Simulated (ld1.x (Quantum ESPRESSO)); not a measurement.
indium RRKJ: all-electron and pseudo phase curves

ld1.x (Quantum ESPRESSO) 7.5 input, shortened:

```
&input
   title='In', zed=49., rel=2, dft='PBE', iswitch=3,
   config='[Kr] 4d10 5s2 5p1', rel_dist='average'
 /
 &inputp
   pseudotype=2, tm=.false., rho0=0.01, lloc=1,
   nlcc=.false.
 /
2
5S  1  0   2.00   0.00  2.10  2.10  0.0
5P  2  1   1.00   0.00  3.10  3.10  0.0
 &test
   configts(1)='5s2 5p1'
 /
```

Open shells are filled in proportion to 2j + 1 (rel_dist='average').

The phase is arctan(r·u′/u) with u = r·R(r), unwrapped; energies in Ry, scanned from -3 to 5 Ry. A pole is an energy at which the radial function vanishes at the test radius. The pseudo phase is shifted by a multiple of π to meet the all-electron one at the reference energy, and phase errors are pseudo minus all-electron; the curves can meet again beyond the range given. Levels narrower than the energy grid can be missing from the lists of poles.

```tsv
channel	radius (bohr)	reference energy (Ry)	poles, all-electron	poles, pseudo	unbroken range about the reference energy with phases within 0.05 rad	phase error 1 Ry above the reference energy (rad)
s	3.37	-0.60	-0.11, 4.43	-0.14, 0.95	below 0.3	-0.087
p1/2	3.37	-0.20	0.66	0.71, 4.48	not even at the reference energy	+0.010
p3/2	3.37	-0.18	0.77	0.71, 4.48	not even at the reference energy	-0.017
```

Phases in the p1/2 channel:

```
E (Ry)  all-electron  pseudo
 -3.00         1.386   1.386
 -2.52         1.365   1.365
 -2.04         1.336   1.336
 -1.56         1.288   1.288
 -1.08         1.193   1.196
 -0.60         0.888   0.912
 -0.12        -0.810  -0.692
  0.36        -1.458  -1.434
  0.84        -1.616  -1.607
  1.32        -1.719  -1.720
  1.80        -1.846  -1.877
  2.28        -2.148  -2.425
  2.76        -3.455  -4.117
  3.24        -4.325  -4.502
  3.72        -4.526  -4.620
  4.20        -4.612  -4.684
  4.68        -4.663  -4.732
```

The calculation behind this took 1.7 s on one thread (processor not recorded).
